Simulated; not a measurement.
The numbers below are computed, except where a source is named.
Ra76+, configuration [Ne] 3s2 (the NIST ground configuration). Code: a radial shooting solver on a logarithmic mesh with Libxc functionals. Model: scalar-relativistic Kohn-Sham, BLYP, spin-polarised, spherical densities, finite nucleus; Fermi nuclear charge, rms radius 5.7211 fm.

Unscreened Slater integrals over Kohn-Sham orbitals (hartree). They are taken over the spin-up orbitals.

integral,value
"F0(3s,3s)",6.1493
"F0(3s,2p)",8.0175
"G1(3s,2p)",0.86470
"F0(3s,2s)",7.9086
"G0(3s,2s)",0.70379
"F0(3s,1s)",9.4065
"G0(3s,1s)",0.53652
"F0(2p,2p)",16.426
"F2(2p,2p)",7.7379
"F0(2p,2s)",15.529
"G1(2p,2s)",8.9969
"F0(2p,1s)",22.475
"G1(2p,1s)",4.2695
"F0(2s,2s)",14.988
"F0(2s,1s)",21.412
"G0(2s,1s)",2.2936
"F0(1s,1s)",65.818

Timing: the run behind this took 0.1 s of wall time on one thread (processor not recorded).
